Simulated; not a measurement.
C2H6N, SMILES `C[N+]C` (charge 1, multiplicity 3).

Cartesian coordinates (Å):
SMILES: C[N+]C
```xyz
9

C      1.3169     0.2432     0.0687
N      0.0296    -0.1525     0.4084
C     -1.3136    -0.2604     0.0718
H      1.3236     1.3223    -0.1533
H      1.6584    -0.3271    -0.8096
H      1.9956     0.0467     0.9083
H     -1.4154    -0.8552    -0.8499
H     -1.7385     0.7450    -0.0763
H     -1.8567    -0.7619     0.8827
```
Charge +1, spin multiplicity 3.

**Question.** Give the CASSCF energy and the corrected energy for frozen-core fic-MRCISD+Q@CASSCF(2e,2o)/cc-pVTZ // B3LYP-D3(BJ)/def2-TZVP.

**Answer.** 
A triplet with two electrons in two orbitals is a single configuration, so the natural occupations are 1.00, 1.00 by construction and the CASSCF energy equals the ROHF energy, -133.3856 Ha. The corrected energy is -133.9238 Ha. The weight of the reference is 0.880.
